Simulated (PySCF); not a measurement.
Species: C₇H₅ClN (doublet state).
Cartesian coordinates in Å at the GFN2-xTB level; atoms count from 1:
```
atom  x, y, z in Å
C1    -3.2291   -1.0231    0.1673
C2    -1.9657   -0.8168    0.3050
C3    -0.6630   -0.6075    0.4505
C4     0.0721    0.3164   -0.3134
C5     1.4526    0.5325   -0.1532
C6     2.1453   -0.2216    0.8314
N7     2.6923   -0.8356    1.6290
C8     2.1551    1.4390   -0.9079
Cl9    3.8282    1.7019   -0.7153
H10   -3.6208   -1.7672   -0.5114
H11   -3.9681   -0.4678    0.7268
H12   -0.1315   -1.1813    1.2017
H13   -0.4433    0.8956   -1.0653
H14    1.6753    2.0350   -1.6673
```

The hyperfine couplings belong to this conformer and change with its torsions.

Identity: `C(C(/C=C/[C]=C)=C\Cl)#N` [radical].

Method: PySCF, UKS B3LYP, pcH-1 on C Cl H N, non-relativistic, mean-field spin-orbit, GIAO. Geometry: GFN2-xTB, one conformer, isolated molecule. Couplings are sensitive to structure, and on GFN2-xTB geometries they can be far from those on DFT ones. No stability test was run, so a lower SCF solution isn't excluded. ⟨S²⟩ is 0.792 where a pure state has 0.75.

(1) Match the computed a_iso(13C) values +53.8, +50.5, -42.5, -37.1, +33.7, -26.8, +10.7 MHz with the sites C1; C2; C3; C4; C5; C6; C8.

Results:

(1) 
```tsv
site	a_iso (MHz)	ρ(0) (bohr⁻³)	position	distance from C4 (Å)	spin population	largest |T| (MHz)
C1	-26.8	-0.0239	1 bond from C2	3.59	-0.07	6.7
C2	+33.7	+0.0300	a main spin site	2.41	+0.41	62.6
C3	-37.1	-0.0330	1 bond from C2	1.41	-0.19	20.6
C4	+50.5	+0.0451	largest spin population	0.00	+0.52	82.4
C5	-42.5	-0.0378	1 bond from C8	1.41	-0.21	26.2
C6	+10.7	+0.0095	2 bonds from C8	2.43	+0.04	2.6
C8	+53.8	+0.0476	a main spin site	2.44	+0.48	84.9
```

ρ(0) is the spin density at the nucleus and T the dipolar tensor; a_iso includes a spin–orbit part; entries for several nuclei are means. Largest spin populations (Mulliken): C4 (+0.52), C8 (+0.48), C2 (+0.41) and C5 (-0.21). Three atoms exceed +0.15. The angles at C4 add up to 360.0°, so it is planar. Main spin sites, with 60 % or more of the largest population: C2, C4, C8; positions count bonds from the nearest.

The SMILES `C=[C]/C=C/C(C#N)=C/Cl` draws the unpaired electron on C2, whose computed spin population is only +0.41.

The PySCF run behind this (14 atoms in its input) took 2 min of wall time on one thread of Arm Neoverse V1, with a peak memory of 0.97 GiB. The host was shared with other jobs.
